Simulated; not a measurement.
Polarisabilities and homonuclear dispersion coefficients (atomic units). Method: scalar-relativistic Kohn-Sham, LB94 model potential, spin-unpolarised, spherical densities, finite nucleus; Fermi nuclear charge, rms radius of each element as measured or else 0.836 A^(1/3) + 0.57 fm; computed with a radial shooting solver on a logarithmic mesh with Libxc functionals. Response by self-consistent Sternheimer equations with the Hartree and adiabatic LDA kernel, the relativistic mass of each level held fixed and spin-orbit coupling left out. For heavy and open-shell atoms this level of theory can miss by tens of per cent. "Uncoupled" leaves out the induced potential. Quadrupole and octupole values are given only where no p, d or f shell is open.

species       configuration  alpha1 (bohr^3)  alpha1, uncoupled  alpha2 (bohr^5)  alpha3 (bohr^7)      C6      C8  recommended alpha1
Ir2+          [Xe] 4f14 5d7            9.739              15.59                -                -   62.96       -                   -
Ge2+          [Ar] 3d10 4s2            8.855              15.28            24.13            123.1   32.40   542.9                   -
Rn+                [Hg] 6p5            21.41              35.62                -                -   215.3       -                   -
Au       [Xe] 4f14 5d10 6s1            27.04              51.90            222.1             2482   240.5    7968            36 +/- 3
Ti2+               [Ar] 3d2            4.448              5.802                -                -   13.63       -                   -
He+                     1s1           0.3347             0.3393           0.3264           0.7925  0.1303  0.7222                   -
Kr                     [Kr]            16.93              26.31            96.73             1212   130.0    3970      16.78 +/- 0.02

Recommended values: Schwerdtfeger and Nagle, table of static dipole polarisabilities (2023 update), measured or computed.

Beside tabulated values, note that spin-unpolarised runs miss the spin-polarisation part of the exchange energy of open shells.

Run times: 7 timed runs behind this needed 0.06 to 0.96 s of wall time each (median 0.51 s), on one thread (processor not recorded).
